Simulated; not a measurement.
The gradient vanishes at this geometry of Au2Cl2 (point group Cs).

```xyz
4

Au    -0.2874     0.0000    -0.6511
Au     0.6864     0.0000     1.8970
Cl     1.9928     0.0000    -0.0942
Cl    -2.4684     0.0000    -1.1517
```
Charge 0, spin multiplicity 1.

Is this stationary point a minimum or a saddle point for PBE0-D3(BJ)/def2-TZVP with def2 ECPs, restricted? Give the evidence from the Hessian.

Minimum. Vibrational wavenumbers (cm⁻¹): 57, 100, 108, 193, 309, 378. The finite-difference Hessian keeps the D3 coordination weights fixed. Spin–orbit coupling is left out, which matters for heavy atoms.
